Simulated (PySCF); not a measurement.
A GIAO shielding run with PySCF 2.14 (density fitting, non-relativistic, gas phase) on `C#C[C@@H](Cl)[SiH2][Si@H](CCl)OC`, C$_{5}$H$_{10}$Cl$_{2}$OSi$_{2}$:

```
$ OMP_NUM_THREADS=1 python probes_run.py task.json out

{"job": {"kind": "nmr", "xc": "PBE0", "basis": "pcSseg-1"}, "charge": 0, "multiplicity": 1}
C      2.816540     0.430237     2.502668
C      2.747028    -0.134996     1.447997
C      2.616567    -0.824341     0.202343
Cl     1.908093    -2.465865     0.497122
Si     1.428290     0.054413    -1.040377
Si    -0.618407     0.346909    -0.028378
C     -1.447560    -1.284908     0.572611
Cl    -3.083702    -0.941795     1.216428
O     -1.399324     0.971058    -1.302182
C     -2.724958     1.405232    -1.452375
H      2.904254     0.933269     3.418729
H      3.600773    -1.005990    -0.227918
H      1.509305    -0.794404    -2.239310
H      2.127935     1.306493    -1.376758
H     -0.699684     1.220922     1.154887
H     -0.899587    -1.766151     1.378605
H     -1.582795    -2.010136    -0.228296
H     -2.895213     1.598866    -2.511646
H     -3.427164     0.648501    -1.102306
H     -2.885541     2.323364    -0.884879
```

Hardware: 1 thread of an Arm Neoverse N1, shared host. The job also computes population analyses, field gradients.

Problem. How large is the calculation?

Solution. 110 electrons, 248 basis functions and 1380 auxiliary functions.

Problem. How long does it take, and how much memory does it need?

Solution. 2.1 min of wall time, with 14 SCF cycles and 5 response iterations; peak memory 1.2 GiB. Times on a shared host scatter by some tens of per cent.
